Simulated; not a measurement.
Two isomers of CH6NPSi: A = `C1NP[SiH2]1`, B = `PN1C[SiH2]1`.

Program: an electronic-structure code. Geometries: PBE0-D4/def2-TZVP. ΔE: electronic, gas phase. CCSD(T)/CBS is the MP2 limit (def2-TZVPP, def2-QZVPP) plus CCSD(T) − MP2 in def2-TZVPP, frozen cores. Functionals use def2-TZVPP. B3LYP here is the variant with VWN-RPA as its local correlation; programs differ in this. Each species was taken in one conformer, which may not be the lowest.

**Question.** Which is lower in electronic energy at CCSD(T)/CBS, and by how much? (Best estimate.)

**Answer.** The program gave: A, by 10.6 kcal/mol.

**Question.** Give E(B) − E(A) in kcal/mol with B3LYP-D4, MP2/def2-TZVPP, r2SCAN-D4, B3LYP, CCSD(T)/def2-TZVPP, LDA (SPW92), B2PLYP. (An estimate is asked.)

**Answer.** Computed: B3LYP-D4 9.0, MP2/def2-TZVPP 9.3, r2SCAN-D4 9.8, B3LYP 8.5, CCSD(T)/def2-TZVPP 10.1, LDA (SPW92) 12.9, B2PLYP 8.7. None reverses the order clearly.

**Question.** Does the order hold for the free energy at 298.15 K (harmonic terms from PBE0-D4)? (Estimate.)

**Answer.** Computed: Yes: G(B) − G(A) = +7.9 kcal/mol, for one conformer each.

Largest T1 diagnostic: 0.013.

From BLYP to BHLYP (50 % exact exchange), in def2-TZVPP and without D4, E(B) − E(A) moves by +1.0 kcal/mol. In def2-TZVPP, CCSD(T) changes the Hartree–Fock value by +2.8 kcal/mol (the triples alone add +0.4 kcal/mol) and MP2 changes it by +1.9 kcal/mol.

Wall-clock times of runs on species here (10 atoms): PBE0-D4/def2-TZVPP single point (2 runs), 3.5 to 4.3 s each; r2SCAN-D4/def2-TZVPP single point (2 runs), 6 to 7 s each; PBE0-D4/def2-TZVP relaxation (2 runs), 32 to 45 s each; PBE0-D4/def2-TZVP vibrational analysis (2 runs), 2.6 to 3.1 min each. They ran on 2 threads of Arm Neoverse V1 or Arm Neoverse V2. The hosts were shared with other jobs. The program was a development build.
